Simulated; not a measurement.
Reactions of `CB[SiH2][AlH2]`.

Gas-phase electronic energies from the program, PBE0-D4/def2-TZVP geometries. CCSD(T)/CBS adds triple-zeta CCSD(T) − MP2 to the extrapolated MP2 energy (def2 sets, frozen cores). This one scheme is used for every species. DFT in def2-TZVPP. def2 core potentials past Kr. For Te outer-core shells are correlated without core-valence functions, which leaves a few kJ/mol of doubt a bond. Each species was taken in one conformer, which may not be the lowest.

```json
{"reaction": "`CB[SiH2][AlH2]` + `O[SiH2]F` → `CBO[SiH2]F` + `[AlH2][SiH3]`", "r2SCAN-D4 (kJ/mol)": "-139", "ωB97X-V (kJ/mol)": "-148", "CCSD(T)/CBS(def2) (kJ/mol)": "-145"}
{"reaction": "`CB[SiH2][AlH2]` + `CB[TeH]` → `CB[Te][AlH2]` + `CB[SiH3]`", "r2SCAN-D4 (kJ/mol)": "-84", "ωB97X-V (kJ/mol)": "-90", "CCSD(T)/CBS(def2) (kJ/mol)": "-93"}
{"reaction": "`CB[SiH2][AlH2]` + `C=CCO` → `C=CC[O][AlH2]` + `CB[SiH3]`", "r2SCAN-D4 (kJ/mol)": "-114", "ωB97X-V (kJ/mol)": "-122", "CCSD(T)/CBS(def2) (kJ/mol)": "-120"}
{"reaction": "`CB[SiH2][AlH2]` + `O=C(O)O` → `CBOC(=O)O` + `[AlH2][SiH3]`", "r2SCAN-D4 (kJ/mol)": "-116", "ωB97X-V (kJ/mol)": "-125", "CCSD(T)/CBS(def2) (kJ/mol)": "-124"}
{"reaction": "`CB[SiH2][AlH2]` + H₂O → `CBO` + `[AlH2][SiH3]`", "r2SCAN-D4 (kJ/mol)": "-150", "ωB97X-V (kJ/mol)": "-157", "CCSD(T)/CBS(def2) (kJ/mol)": "-149"}
{"reaction": "`CB[SiH2][AlH2]` + `N[SiH3]` → `[AlH2][NH][SiH3]` + `CB[SiH3]`", "r2SCAN-D4 (kJ/mol)": "-86", "ωB97X-V (kJ/mol)": "-93", "CCSD(T)/CBS(def2) (kJ/mol)": "-93"}
{"reaction": "`CB[SiH2][AlH2]` + `NC[SiH3]` → `CBNC[SiH3]` + `[AlH2][SiH3]`", "r2SCAN-D4 (kJ/mol)": "-152", "ωB97X-V (kJ/mol)": "-157", "CCSD(T)/CBS(def2) (kJ/mol)": "-157"}
{"reaction": "`CB[SiH2][AlH2]` + `CCN` → `CC[NH][AlH2]` + `CB[SiH3]`", "r2SCAN-D4 (kJ/mol)": "-78", "ωB97X-V (kJ/mol)": "-84", "CCSD(T)/CBS(def2) (kJ/mol)": "-84"}
{"reaction": "`CB[SiH2][AlH2]` + `F[SiH2]F` → `CB[SiH](F)F` + `[AlH2][SiH3]`", "r2SCAN-D4 (kJ/mol)": "24", "ωB97X-V (kJ/mol)": "14", "CCSD(T)/CBS(def2) (kJ/mol)": "21"}
{"reaction": "`CB[SiH2][AlH2]` + H–F → `F[SiH2][AlH2]` + `BC`", "r2SCAN-D4 (kJ/mol)": "-111", "ωB97X-V (kJ/mol)": "-123", "CCSD(T)/CBS(def2) (kJ/mol)": "-115"}
```

Largest T1 diagnostic: 0.014, for `CBOC(=O)O`.

Wall-clock times of runs on species here (2 to 15 atoms): PBE0-D4/def2-TZVPP single point (24 runs), 0.15 to 5.5 s each; r2SCAN-D4/def2-TZVPP single point (24 runs), 0.45 to 8.5 s each; wB97X-V/def2-TZVPP single point (24 runs), 0.4 to 15 s each; PBE0-D4/def2-TZVP relaxation (24 runs), 0.76 s to 1.7 min each; CCSD(T)/def2-TZVPP single point (24 runs), 0.25 s to 11 min each; PBE0-D4/def2-TZVP vibrational analysis (19 runs), 0.8 s to 4.4 min each. They ran on 2 to 4 threads of various Arm Neoverse and Intel Xeon processors (where recorded). Some hosts were shared with other jobs. The program was a development build.
